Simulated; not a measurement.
Q: The mendelevium ion Md12+, configuration [Hg] 5f7 6p2. All-electron calculation, Dirac Kohn-Sham, exchange-only PBE, spin-unpolarised, spherical densities, finite nucleus; open shells fill j = l - 1/2 first; Fermi nuclear charge, rms radius 5.89 fm (estimated from 0.836 A^(1/3) + 0.57 fm). Program: a radial shooting solver on a logarithmic mesh with Libxc functionals. Some entries of the table are withheld. Estimate them.

orbital  occ.  eigenvalue (eV)  <r^2> (bohr^2)  <r> (bohr)
1s1/2       2        -145981.4       0.0001990     0.01181
2s1/2       2        -28457.10        0.002882     0.04866
2p1/2       2              (1)        0.001934     0.03877
2p3/2       4              (2)        0.003089     0.05031
3s1/2       2        -7549.098         0.01874      0.1274
3p1/2       2              (3)         0.01663      0.1188
3p3/2       4              (4)         0.02264      0.1394
3d3/2       4        -5039.976         0.01678      0.1196
3d5/2       6        -4762.961         0.01835      0.1254
4s1/2       2        -2178.417         0.08524      0.2745
4p1/2       2        -1986.067         0.08387      0.2711
4p3/2       4        -1589.338          0.1093      0.3102
4d3/2       4              (5)          0.1061         (6)
4d5/2       6              (7)          0.1137         (8)
4f5/2       6        -816.1163          0.1021      0.2966
4f7/2       8        -796.5050          0.1056      0.3019
5s1/2       2        -663.4269          0.3435      0.5542
5p1/2       2        -582.8608          0.3636      0.5690
5p3/2       4        -477.3974          0.4695      0.6471
5d3/2       4        -358.2373          0.5496      0.6971
5d5/2       6        -342.1298          0.5881      0.7213
6s1/2       2        -249.0584           1.357       1.107
6p1/2       2        -220.0670           1.528       1.173
5f5/2       6        -205.2141             (9)      0.8647
5f7/2       1        -202.1306            (10)      0.8785
6p3/2       0        -193.9541           1.920       1.316

A: 
(1) 2p1/2 eigenvalue (eV): -27584.00
(2) 2p3/2 eigenvalue (eV): -21425.76
(3) 3p1/2 eigenvalue (eV): -7138.900
(4) 3p3/2 eigenvalue (eV): -5685.656
(5) 4d3/2 eigenvalue (eV): -1285.866
(6) 4d3/2 <r> (bohr): 0.3035
(7) 4d5/2 eigenvalue (eV): -1215.799
(8) 4d5/2 <r> (bohr): 0.3146
(9) 5f5/2 <r^2> (bohr^2): 0.8602
(10) 5f7/2 <r^2> (bohr^2): 0.8873

Cost: the calculation behind this took 0.24 s on one thread (processor not recorded).
